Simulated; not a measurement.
Here is a job for the program.
Input:
```yaml
crystal:
  periodic: [false, false, false]
  atoms:
    - {symbol: N, position_ang: [0.01976225, 0.03213436, 0.31567043]}
    - {symbol: O, position_ang: [0.08572664, 1.10511687, -0.14167150]}
    - {symbol: O, position_ang: [0.00675443, -1.09341165, -0.14813148]}
basis:
  gaussian:
    orbitals: def2-SVP
hamiltonian:
  xc: b3lyp
magnetization: {spin_polarized: true, initial_magnetization: 1}
relax: {}
```

### Question
Estimate the <S^2> that B3LYP/def2-SVP returns for this input.

### Answer
0.753

### Question
Predict the dipole moment from B3LYP/def2-SVP.

### Answer
0.32 D

### Question
Give the Mulliken (on the basis functions themselves) charges in atom order at the level B3LYP/def2-SVP.

### Answer
N1 0.27, O2 -0.14, O3 -0.14

### Question
Give the number of basis functions at the level B3LYP/def2-SVP.

### Answer
42

### Question
Give the total energy at the end of the optimisation at the level B3LYP/def2-SVP.

### Answer
-204.919071 Ha
